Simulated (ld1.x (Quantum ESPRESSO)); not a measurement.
Values are calculated unless marked as measured or tabulated.
Hardness and transferability of assorted potentials

Generated with ld1.x 7.5 (TM, RRKJ, ultrasoft, PAW), atompaw 4.2 or ONCVPSP 4.0.1. The cutoff is in Ry: for ld1.x and atompaw files where the sum of valence levels is converged to 10 mRy in a Bessel basis, for ONCV files where the hardest occupied wave has 1 mHa per electron of residual kinetic energy. The error is the largest all-electron minus pseudo excitation energy over each file’s own test configurations (ionisations up to +4, promotions, holes and added fractions of an electron), all of which were solved. The labels leave out finer settings (local radius, basis sizes, second energies), which also bear on the numbers. Spin-polarised tests are not counted. The rows are a selection from randomly drawn settings: files with unsolved tests, undetermined cutoffs or missed reference levels are left out.

A true bound ghost makes a file unfit for plane-wave use even where its test errors are small: the radial tests pick states by their node count and pass the ghost by.

| element | potential | cutoff (Ry) | largest error (meV) | bound ghosts |
| --- | --- | --- | --- | --- |
| Be | TM, PBE, scalar-relativistic, rc 2.20/2.60 (sp), local s, core correction no, reference 2s1 2p1 | 10 | +32 | none |
| Rb | TM, PBEsol, scalar-relativistic, rc 3.50/3.40/4.20 (spd), local smoothed, core correction no, reference 4d0 5s0.5 5p0 | 6 | +37 | none |
| Ru | TM, PBE, scalar-relativistic, rc 2.60/3.85/1.15 (spd), local s, core correction yes, reference 4d7.5 5s0.5 5p0 | 80 | -258 | none |
| Au | PAW, PBE, scalar-relativistic, rc 2.30/2.60/1.35 (spd), local smoothed, core correction yes, reference 5d10 6s1 6p0 | 55 | -203 | s, p |

Fill in the row for Po: TM, PBE, scalar-relativistic, rc 1.65/2.46/1.50 (spd), local p, core correction no, reference 5d10 6s2 6p2.

cutoff 60 Ry, largest error -320 meV, bound ghosts: none.

Fill in the row for Bi: TM, PBE, scalar-relativistic, rc 1.85/2.45/1.80 (spd), local s, core correction yes, reference 5d10 6s2 6p3.

cutoff 55 Ry, largest error -71 meV, bound ghosts: none.

Fill in the row for N: RRKJ, Wu–Cohen, scalar-relativistic, rc 1.05/2.00/1.65 (spd), local p, core correction yes, reference 2s1 2p4.

cutoff 60 Ry, largest error +1986 meV, bound ghosts: none.

Cost: 7 timed runs behind this needed 0.75 to 3.8 s of wall time each (median 1.4 s), on one thread (processor not recorded).
